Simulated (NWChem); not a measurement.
```
                   SMILES   formula  geometry optimised at
-  ----------------------  --------  ---------------------
A              Cl[SiH2]OC  CH5ClOSi          PBE0/def2-SVP
B  [Au](<-[C-]#[N+]C)[OH]  C2H4AuNO          PBE0/def2-SVP
C      [In]([Cl])([F])[F]    InClF2          PBE0/def2-SVP
D            C[Si](C)(C)C   C4H12Si          PBE0/def2-SVP
```

Q: Rank by dipole moment, lowest first, as NWChem gives it at B3LYP/def2-SVP; def2 core potentials past Kr. Flexible species stand in one conformer each, which need not be the lowest.

A: D (0.00 D), C (0.99 D), A (1.44 D), B (7.70 D)
